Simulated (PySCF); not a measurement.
Input for PySCF:
```python
from pyscf import gto, scf, dft

mol = gto.Mole()
mol.atom = '''
    C     0.17109133   -1.34179267    0.45207404
    C     1.35365749   -0.56831430    0.22308935
    C     1.16085188    0.80755841   -0.40211485
    C    -0.18533439    1.40105423   -0.00005064
    C    -1.31921461    0.47948875   -0.43724979
    C    -1.16504282   -0.90149454    0.18740709
    H     0.29555562   -2.32925430    0.88686916
    H     1.86750313   -0.50014755    1.19979540
    H     2.08202419   -1.17845551   -0.33560283
    H     1.97333324    1.46693591   -0.09877929
    H     1.20639929    0.72366863   -1.48945291
    H    -0.30824180    2.37948195   -0.46038736
    H    -0.21840124    1.53506162    1.08275270
    H    -2.28329493    0.90385803   -0.15908266
    H    -1.31109673    0.39064769   -1.52511811
    H    -1.69390528   -1.67794531   -0.38909618
    H    -1.70592877   -0.97285044    1.14917083
'''
mol.basis = 'sto-3g'
mol.charge = 1
mol.verbose = 4
mol.build()

mf = dft.RKS(mol)
mf.xc = 'm06l'
mf.kernel()
```

Q: Estimate the number of basis functions that M06L/STO-3G (PySCF) returns for this input.

A: 41

Q: What is the computed Mulliken (on the basis functions themselves) charges in atom order (M06L/STO-3G)?

A: C1 0.15, C2 -0.17, C3 -0.14, C4 -0.14, C5 -0.14, C6 -0.17, H7 0.18, H8 0.19, H9 0.19, H10 0.12, H11 0.11, H12 0.12, H13 0.09, H14 0.12, H15 0.11, H16 0.19, H17 0.19

Q: What is the computed total energy (M06L/STO-3G)?

A: -232.084849 Ha

Q: Predict the nuclear repulsion energy from M06L/STO-3G.

A: 247.5244 Eh

Q: Give the HOMO energy at the level M06L/STO-3G.

A: -12.10 eV
